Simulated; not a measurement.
The structure below was handed to an optimiser as a first guess. C2H2F2Si (intended: SMILES FC1=C[Si@@H]1F), flat 2D drawing taken as the geometry.

```xyz
7

F     -2.1229    -1.4754     0.0000
C     -0.7457    -0.6803     0.0000
C      0.8446    -0.6803     0.0000
Si     0.0495     0.6970     0.0000
F      1.2677     1.7192     0.0000
H      1.7837    -1.2224     0.0000
H     -1.0769     1.6421     0.0000
```
Charge 0, spin multiplicity 1.

### Question
Where does a relaxation with PBE0/def2-TZVP, restricted as run take it?

### Answer
After 11 energy evaluations the energy has fallen by 95.1 kcal/mol and the intended bonds are there. The end point (Cs): first-order saddle, 303i cm⁻¹. The lowest imaginary mode moves mainly H7, H6. The symmetry of the start probably held the run here.
Pushed off the saddle, the structure relaxes by a further 29.1 kcal/mol and now the bonds are those of the previous point (now against before: sorted bond angles differing by up to 31°; C–C–Si–F torsions 104/106° against 0/180°). The end point (C1): minimum. It is FC1=C[Si@H]1F, the mirror image of the intended enantiomer and equal to it in energy: the flat drawing has no handedness, so the direction of the push decides which one forms.

Final geometry:
```xyz
7

F     -1.4005    -1.6344    -0.7452
C     -0.5908    -0.7113    -0.2669
C      0.5666    -0.7576     0.4014
Si     0.0169     0.9247     0.0707
F      0.7016     1.8406    -1.0366
H      1.2304    -1.5261     0.7764
H     -0.5241     1.8639     1.0684
```

Bonds are judged by distance (1.2 times the sum of covalent radii, 1.32 for bridging hydrogen, 1.5 where pieces are held stiffly; atoms across a flat four-ring of two O, N, S or halogen bridges, and doubly bridged s-block atoms, are not joined).
